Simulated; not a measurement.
A nudged elastic band was laid between two geometries of CH4AlBrCl2 (9 atoms, charge 0, multiplicity 1).

Theory: RKS PBE-D4/def2-SVP.

```yaml
movable_images: 7
climbing_image: yes
spring: 5.0 eV/Å²
optimiser: quadratic models (default)
start_path: through a guess of the saddle point
force_threshold: 0.03 eV/Å
iteration_limit: 60
end_points: relaxed
```

Initial state:

```xyz
9
Properties=species:S:1:pos:R:3
Al 0.027 -0.028 0.092
Cl -0.015 0.273 2.260
Cl 1.853 0.582 -0.799
C -1.657 -0.071 -0.874
H -2.433 -0.637 -0.319
H -2.034 0.963 -1.025
H -1.533 -0.532 -1.875
Br 0.477 -2.671 0.652
H 0.353 -1.810 1.854
```

Final state:

```xyz
9
Properties=species:S:1:pos:R:3
Al 0.116 -0.463 -0.176
Cl -0.073 0.042 2.308
Cl 1.846 0.614 -0.767
C -1.654 -0.100 -0.891
H -2.440 -0.660 -0.347
H -1.891 0.981 -0.837
H -1.700 -0.400 -1.958
Br 0.589 -2.674 0.507
H 0.244 -1.272 2.128
```

Which bonds break or form, and what moves?

Bonds broken: Br8–H9. Bonds formed: Cl2–H9.

What energy profile does the band end with?

It converged. The highest image is number 4 of 0 to 8, 0.029 eV above the first end and 0.048 eV above the last; the last end lies 0.019 eV below the first. A vibrational analysis at the climbing image gives one clearly imaginary mode, 189i cm⁻¹: a first-order saddle point. The orbitals stay closed-shell, which can raise the energy where a bond breaks towards radicals; this wasn't checked here.

```
image  path coordinate (Å)  energy (eV)  Br8–H9 (Å)  Cl2–H9 (Å)
    0                 0.00        0.000        1.48        2.15
    1                 0.12        0.002        1.50        2.05
    2                 0.25        0.011        1.53        1.92
    3                 0.37        0.022        1.59        1.79
    4                 0.49        0.029        1.67        1.65
    5                 0.64        0.018        1.80        1.52
    6                 0.78       -0.003        1.94        1.43
    7                 0.93       -0.016        2.08        1.38
    8                 1.07       -0.019        2.17        1.36
```

What is the geometry of the highest image?


```xyz
9
Properties=species:S:1:pos:R:3:forces:R:3
Al 0.066 -0.236 -0.001 0.00 0.00 0.00
Cl -0.027 0.062 2.281 0.00 0.00 0.00
Cl 1.863 0.599 -0.754 0.00 0.00 0.00
C -1.657 -0.081 -0.881 0.00 0.00 0.00
H -2.445 -0.642 -0.338 0.00 0.00 0.00
H -1.969 0.982 -0.941 0.00 0.00 0.00
H -1.602 -0.475 -1.917 0.00 0.00 0.00
Br 0.519 -2.633 0.652 0.00 0.00 0.00
H 0.291 -1.507 1.863 0.00 0.00 0.00
```

What are the harmonic wavenumbers there?

189i, 82, 97, 121, 136, 143, 245, 323, 493, 585, 608, 665, 695, 827, 1123, 1168, 1373, 1374, 2973, 3072, 3081 cm⁻¹.

The band took 13 iterations and of the order of 8 core-minutes.

Time of the run: 2.2 min on 4 threads of Arm Neoverse V1 (shared host), peak memory 0.19 GiB.
